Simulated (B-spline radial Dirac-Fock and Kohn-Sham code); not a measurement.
## Photoemission from Cf at 5840 eV, detector at θ = 45°, φ = 0°

System: atomic californium in the configuration [Rn] 5f10 7s2. Calculated with a radial finite-basis atomic code, using Dirac-Hartree-Slater photoionisation with a Latter tail; cross sections with all multipoles, angular parameters from the dipole term and its interference with E2. Thresholds are tabulated edges, those marked * orbital energies of the model. For linearly polarised light dσ/dΩ = σ/(4π) [1 + β P₂(cos θ) + (δ + γ cos²θ) sin θ cos φ], with θ from the polarisation vector and φ the angle between the beam and the projection of the electron momentum on the plane normal to the polarisation. The dipole factor is 1 + βP₂ and the non-dipole term is the rest of the bracket. Open shells are filled statistically over j.

The run's input, task.json:

```json
{"items": [{
  "Z": 98,
  "q": 0,
  "cfg": [[1, 0, 2], [2, 0, 2], [2, 1, 6], [3, 0, 2], [3, 1, 6], [3, 2, 10], [4, 0, 2], [4, 1, 6], [4, 2, 10], [4, 3, 14], [5, 0, 2], [5, 1, 6], [5, 2, 10], [5, 3, 10], [6, 0, 2], [6, 1, 6], [7, 0, 2]],
  "A": 251,
  "rrms": 5.8435,
  "do": "xps",
  "hv": [73.8, 113.0, 157.0, 173.0, 200, 227.0, 264.0, 274.0, 300, 327.0, 337.0, 433.0, 483.0, 492.0, 927.0, 948.0, 1253.6, 1280.0, 1680.0, 2650.0, 2984.4, 3440.0, 3800.0, 4000, 5840.0, 6000, 8047.8, 8730.0, 12200.0, 15000],
  "edges": {"K": 134939.0, "L1": 26010.0, "L2": 25108.0, "L3": 19907.0, "M1": 6761.0, "M2": 6345.0, "M3": 5116.0, "M4": 4484.0, "M5": 4247.0, "N1": 1813.0, "N2": 1620.0, "N3": 1292.0, "N4": 991.0, "N5": 930.0, "N6": 538.0, "N7": 520.0, "O1": 416.0, "O2": 341.0, "O3": 245.0, "O4": 137.0, "O5": 122.0}
}]}
```

Command: `python xray2_run.py task.json out`

| subshell | threshold (eV) | σ (kb) | β | γ | δ | dipole factor | non-dipole term | dσ/dΩ (kb/sr) |
| --- | --- | --- | --- | --- | --- | --- | --- | --- |
| 3p3/2 | 5116.0 | 48.8 | 0.97 | 0.35 | 0.095 | 1.242 | +0.191 | 5.56 |
| 3d3/2 | 4484.0 | 72.7 | 0.88 | -0.34 | 0.014 | 1.220 | -0.111 | 6.41 |
| 3d5/2 | 4247.0 | 96.6 | 1.08 | -0.26 | 0.023 | 1.269 | -0.076 | 9.18 |
| 4s | 1813.0 | 4.43 | 1.68 | 0.58 | -0.006 | 1.420 | +0.203 | 0.572 |
| 4p1/2 | 1620.0 | 5.76 | 1.65 | 0.12 | -0.015 | 1.413 | +0.033 | 0.663 |
| 4p3/2 | 1292.0 | 13.7 | 1.63 | -0.05 | 0.006 | 1.409 | -0.013 | 1.52 |
| 4d3/2 | 991.0 | 13.6 | 1.39 | 0.21 | 0.063 | 1.348 | +0.119 | 1.59 |
| 4d5/2 | 930.0 | 18.0 | 1.36 | 0.33 | 0.055 | 1.341 | +0.155 | 2.15 |
| 4f5/2 | 538.0 | 5.59 | 1.03 | 0.96 | 0.211 | 1.257 | +0.489 | 0.777 |
| 4f7/2 | 520.0 | 6.80 | 0.99 | 0.99 | 0.214 | 1.248 | +0.503 | 0.947 |
| 5s | 416.0 | 1.32 | 1.71 | 0.37 | -0.007 | 1.427 | +0.125 | 0.163 |
| 5p1/2 | 341.0 | 1.60 | 1.72 | 0.03 | -0.016 | 1.429 | +0.001 | 0.182 |
| 5p3/2 | 245.0 | 3.48 | 1.70 | -0.05 | 0.008 | 1.424 | -0.013 | 0.391 |
| 5d3/2 | 137.0 | 2.80 | 1.45 | 0.31 | 0.061 | 1.362 | +0.152 | 0.338 |
| 5d5/2 | 122.0 | 3.65 | 1.39 | 0.42 | 0.054 | 1.346 | +0.186 | 0.446 |
| 5f5/2 | 10.08* | 0.460 | 1.03 | 0.99 | 0.203 | 1.258 | +0.492 | 0.0641 |
| 5f7/2 | 8.26* | 0.542 | 0.99 | 1.02 | 0.207 | 1.247 | +0.507 | 0.0756 |
| 6s | 60.34* | 0.273 | 1.72 | 0.32 | -0.007 | 1.429 | +0.109 | 0.0334 |
| 6p1/2 | 38.23* | 0.276 | 1.73 | 0.02 | -0.015 | 1.432 | -0.003 | 0.0313 |
| 6p3/2 | 24.49* | 0.513 | 1.71 | -0.05 | 0.008 | 1.427 | -0.012 | 0.0578 |
| 7s | 5.49* | 0.0212 | 1.72 | 0.32 | -0.007 | 1.429 | +0.106 | 0.00259 |
